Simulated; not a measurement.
Trend from Rf2+ to Hs2+: ionisation energy by Delta-SCF between NIST ground configurations, and size. All-electron calculation, scalar-relativistic Kohn-Sham, r2SCAN, spin-polarised, spherical densities, finite nucleus; open shells are filled with parallel spins first (spin-orbit coupling, left out, can overturn this in heavy ions); meta-GGA in the generalised Kohn-Sham scheme; Fermi nuclear charge, rms radius of each element as measured or else 0.836 A^(1/3) + 0.57 fm. Program: a radial shooting solver on a logarithmic mesh with Libxc functionals.

| species | configuration | configuration of the ion | IE (eV) | NIST (eV) | kind | -e(HOMO) (eV) | outermost | <r> outermost (bohr) |
|---|---|---|---|---|---|---|---|---|
| Rf2+ | [Rn] 5f14 7s2 | [Rn] 5f14 7s1 | 23.409 | 23.84 | theory | 20.364 (7s) | 7s | 2.85 |
| Db2+ | [Rn] 5f14 6d2 7s1 | [Rn] 5f14 6d2 | 25.151 | 23 | theory | 19.589 (6d) | 7s | 2.72 |
| Sg2+ | [Rn] 5f14 6d3 7s1 | [Rn] 5f14 6d3 | 26.698 | 25.8 | semi-emp. | 21.428 (6d) | 7s | 2.61 |
| Bh2+ | [Rn] 5f14 6d4 7s1 | [Rn] 5f14 6d4 | 28.144 | 26.7 | semi-emp. | 23.187 (6d) | 7s | 2.52 |
| Hs2+ | [Rn] 5f14 6d5 7s1 | [Rn] 5f14 6d4 7s1 | 30.295 | 29.3 | semi-emp. | 24.887 (6d) | 7s | 2.44 |

Reference values: NIST Atomic Spectra Database (exp. = measured, semi-emp. = semi-empirical, theory = theoretical value adopted there). Open shells are spherical and high-spin; term and fine-structure splittings are not resolved. Spin-orbit splitting is averaged out at the scalar-relativistic level.

Time and hardware: 10 timed runs behind this took 0.3 to 0.36 s of wall time each (median 0.34 s), on one thread (processor not recorded).
